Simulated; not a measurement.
Calculated with an electronic-structure code (gas phase, PBE0-D4/def2-TZVP geometries, no zero-point term in ΔE). CBS: MP2 limit from def2 TZ/QZ plus the TZ coupled-cluster correction, frozen cores. This one scheme is used for every species. DFT in def2-TZVPP. HSE06 is defined as in plane-wave codes. One conformer a species, not always the lowest.

`ClC1O[SiH2]1` + NH₃ → `NC1O[SiH2]1` + HCl  (substitution at a C–Cl bond)

```csv
level,ΔE (kJ/mol),difference from CCSD(T)/CBS
BHLYP-D4,-12.7,-2.6
ωB97X-V,-12.5,-2.4
ωB97M-V,-11.1,-1.0
PBE-QIDH,-12.6,-2.5
PBE,-9.7,0.4
HSE06,-11.3,-1.2
RPA@PBE/def2-TZVPP,-13.0,-2.9
MP2/def2-TZVPP,-11.6,-1.5
SCS-MP2/def2-TZVPP,-12.0,-1.9
CCSD(T)/def2-TZVPP,-13.6,-3.5
CCSD(T)/CBS,-10.1,0
```

Largest T1 diagnostic among the species: 0.014.

At CCSD(T), def2-SVP lies −16.9 kJ/mol from the extrapolated value and def2-TZVPP −3.5 kJ/mol. From BLYP to BHLYP (50 % exact exchange), in def2-TZVPP and without D4, ΔE moves by −4.3 kJ/mol.

CCSD(T)/CBS has its own doubt, a few kJ/mol and more with outer-core shells, so smaller differences from it don't rank the levels.

Wall-clock times of runs on species here (2 to 9 atoms): CCSD(T)/def2-SVP single point (4 runs), 0.1 to 3 s each; PBE0-D4/def2-TZVP vibrational analysis (4 runs), 1.5 s to 2 min each. They ran on 2 threads of various AMD EPYC and Arm Neoverse processors (where recorded). Some hosts were shared, and the program was a development build.
